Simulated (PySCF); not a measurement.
Compound: C₃H₆SiTe.
Numbering: `[CH:1]#[C:2][SiH2:3][CH2:4][TeH:5]` (hydrogens: H6 on C1; H7, H8 on Si3; H9, H10 on C4; H11 on Te5)

Computed by this run: PBE0-D3(BJ)/def2-SVP geometry optimisation, gas phase, def2 core potentials past Kr (PySCF); density fitting, grid level 1; the optimiser is geomeTRIC in internal coordinates, started from a GFN2-xTB structure with every atom displaced at random (about 0.01 Å).

Step 0: E = -18365.8371 eV
```
atom  x, y, z in Å  |  force x, y, z in eV/Å
C1      1.5579    2.0261    0.1180    0.860   2.920  -0.530
C2      1.1580    0.9222    0.3110   -0.984  -3.097   0.601
Si3     0.5528   -0.8045    0.5972    0.518   0.587  -0.339
C4     -0.8405   -1.1202   -0.5797   -1.330  -0.315   1.420
Te5    -2.5730    0.1834   -0.2529    0.054  -0.428   0.013
H6      1.8644    3.0408   -0.0612    0.096  -0.015   0.009
H7      0.1307   -0.9270    1.9957   -0.143  -0.119   0.418
H8      1.6845   -1.7257    0.2937    0.074  -0.099   0.064
H9     -0.5728   -1.0286   -1.5958    0.520   0.137  -1.618
H10    -1.2670   -2.1285   -0.4270    0.139   0.064  -0.014
H11    -1.6571    1.5362   -0.4147    0.197   0.365  -0.025
```

Problem. Estimate the geometry and energy of step 1. (The exact step hangs on the optimiser's Hessian estimate; all steps are aligned on step 0, rigid shifts and turns removed.)

Solution. E = -18365.9424 eV, largest force 0.567 eV/Å
```
atom  x, y, z in Å  |  force x, y, z in eV/Å
C1      1.5745    2.0720    0.1100   -0.061  -0.385   0.100
C2      1.1813    0.9358    0.3112   -0.071   0.178  -0.101
Si3     0.5467   -0.7702    0.5699    0.063  -0.110   0.193
C4     -0.8812   -1.1439   -0.5876    0.162   0.215  -0.499
Te5    -2.5874    0.1425   -0.2401   -0.003   0.117  -0.014
H6      1.9475    3.0632   -0.0509    0.037   0.185  -0.042
H7      0.0926   -0.9241    1.9845    0.016   0.042  -0.038
H8      1.6795   -1.7162    0.3317    0.015  -0.010  -0.049
H9     -0.5879   -1.0592   -1.6560   -0.095  -0.044   0.365
H10    -1.2501   -2.1657   -0.4234   -0.016  -0.075   0.071
H11    -1.6774    1.5400   -0.3649   -0.048  -0.113   0.013
```

The energy changes by -0.1053 eV. The first-order estimate −F·Δx gives -0.2718 eV and the mean of the old and new forces, exact on a quadratic surface, -0.1102 eV. The step makes an angle of 73° with the force vector and moves no atom by more than 0.087 Å.

The cost below is that of the whole optimisation. Time: 40 s wall; peak memory 0.49 GiB. Hardware: an Arm Neoverse V2 with one thread, no GPU, shared host.
